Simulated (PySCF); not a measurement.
**29Si chemical shifts**

Theory: σ from GIAO-PBE0/pcSseg-1, GFN2-xTB structure, in PySCF 2.14 (no relativistic terms, no solvent model, averaged over atoms made equivalent by symmetry, fast rotation or ring inversion, single conformer).

Shieldings were converted by a linear fit to measured shifts: 29Si: δ = 279.94 − 0.822σ (rms 8.9 ppm, 72 shifts, 25.8 ppm with the 6 outliers that the fit left out vs TMS, solution or neat liquid). A few per cent of atoms miss by over 2 rms, more outside the fitted compound classes.

(1) Give the 29Si shifts of `N#C[SiH2]S[SiH2]CC[SiH3]`, `CO[Si@H](CCl)[SiH2]CCl`, `C=C1CO[SiH2]C1=C`, `C#CC1=C(F)C=C[SiH2]1`.

(2) Order these by 29Si shift, lowest first.
A. CS[C@@H]1CC[Si]1(N)N
B. C/N=C\[C@@H](C)N[SiH2]S
C. CC[Si@H]1C=CC1=O
D. C[SiH2]CC#CC=O
E. COCC[C@@](C)([SiH3])Cl
F. C=CCC([SiH3])=C=O

## Answers

(1) 
```
                                                compound                                        environment  δ (ppm)
  [N:1]#[C:2][SiH2:3][S:4][SiH2:5][CH2:6][CH2:7][SiH3:8]                   Si5: silicon bonded to C, S, 2 H    -23.4
  [N:1]#[C:2][SiH2:3][S:4][SiH2:5][CH2:6][CH2:7][SiH3:8]                   Si3: silicon bonded to C, S, 2 H    -57.2
  [N:1]#[C:2][SiH2:3][S:4][SiH2:5][CH2:6][CH2:7][SiH3:8]                      Si8: silicon bonded to C, 3 H    -60.9
[CH3:1][O:2][Si@H:3]([CH2:4][Cl:5])[SiH2:6][CH2:7][Cl:8]                 Si3: silicon bonded to C, O, Si, H    -17.3
[CH3:1][O:2][Si@H:3]([CH2:4][Cl:5])[SiH2:6][CH2:7][Cl:8]                  Si6: silicon bonded to C, Si, 2 H    -69.4
                                        C=C1CO[SiH2]C1=C  silicon bonded to C, O, 2 H, in a 5-membered ring    -13.0
                                    C#CC1=C(F)C=C[SiH2]1   silicon bonded to 2 C, 2 H, in a 5-membered ring    -39.7
```

(2) F (-59.1 ppm, silicon bonded to C, 3 H), E (-50.0 ppm, silicon bonded to C, 3 H), D (-38.5 ppm, silicon bonded to 2 C, 2 H), B (-29.0 ppm, silicon bonded to N, S, 2 H), A (-9.9 ppm, silicon bonded to 2 C, 2 N, in a 4-membered ring), C (5.6 ppm, silicon bonded to 3 C, H, in a 4-membered ring).

Cost: 10 timed runs behind this (PBE0/pcSseg-1 NMR shielding; inputs of 13 to 21 atoms) needed 23 s to 1.7 min of wall time each (median 68 s), on one thread of various Arm Neoverse and Intel Xeon processors. The hosts were shared, so the times are rough.
